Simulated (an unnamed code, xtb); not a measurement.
**C6H9F2+: which of two isomers lies lower**

Structure a is `C=C([C+](C)C)C(F)F`, a singlet and structure b is `CC[C+](C)C=C(F)F`, a singlet. Both are isolated ions in the gas phase, relaxed with PBE0-D3(BJ)/def2-SVP, each in the lowest conformer that the search found.

Quicker runs give these differences E(b) − E(a): GFN2-xTB −0.263 eV; HF/STO-3G −1.243 eV (at GFN2-xTB geometries); r2SCAN-D4/def2-SVP −0.561 eV (at GFN2-xTB geometries).

**Question.** Estimate E(b) − E(a) at the level CCSD(T)/def2-SVP + ΔMP2/def2-TZVPP.

**Answer.** Calculated at CCSD(T)/def2-SVP + ΔMP2/def2-TZVPP: E(b) − E(a) = −0.363 eV, so structure b lies lower.

Level by level:

| level | geometry | E(b) − E(a) (eV) | departure from the last row (eV) | job, with rough time for the two |
| --- | --- | --- | --- | --- |
| GFN2-xTB | GFN2-xTB | −0.263 | +0.101 | optimisation |
| HF/STO-3G | GFN2-xTB | −1.243 | −0.879 | single point, 0.44 s |
| r2SCAN-D4/def2-SVP | GFN2-xTB | −0.561 | −0.198 | single point, 3.9 s |
| PBE0-D3(BJ)/def2-SVP | PBE0-D3(BJ)/def2-SVP | −0.518 | −0.154 | optimisation, 94 s |
| HF/def2-SVP | PBE0-D3(BJ)/def2-SVP | −0.202 | +0.161 | part of the CCSD(T) run |
| MP2/def2-SVP | PBE0-D3(BJ)/def2-SVP | −0.494 | −0.130 | part of the CCSD(T) run |
| CCSD(T)/def2-SVP | PBE0-D3(BJ)/def2-SVP | −0.397 | −0.034 | single point |
| CCSD(T)/def2-SVP + ΔMP2/def2-TZVPP | PBE0-D3(BJ)/def2-SVP | −0.363 |  | single point, 2.9 min |

As drawn, both hold the same kinds of bond in the same numbers.

None of the levels shown reverses the order. The largest departure from CCSD(T)/def2-SVP + ΔMP2/def2-TZVPP is that of HF/STO-3G, 0.879 eV. The last row adds to CCSD(T) the change of the MP2 difference between the two basis sets, here +0.034 eV.

With thermal terms from frequencies at re-optimised GFN2-xTB minima (ideal gas, soft modes damped towards free rotors, one conformer each, 298.15 K, 1 atm): the zero-point term adds +0.078 eV; ΔH is −0.283 and ΔG −0.297 eV.

The correlated steps freeze 8 core orbitals. Run with the unnamed code, xtb 6.7.1; the last row on 4 threads of Arm Neoverse V1 on a shared host.

Wall time of the runs with 17 atoms in the input: unnamed code (10 runs), 0.22 to 72 s each. They ran on 4 threads of Arm Neoverse V1. Each time covers all that its run computed. The machines were shared with other jobs. The unnamed code was a development build.
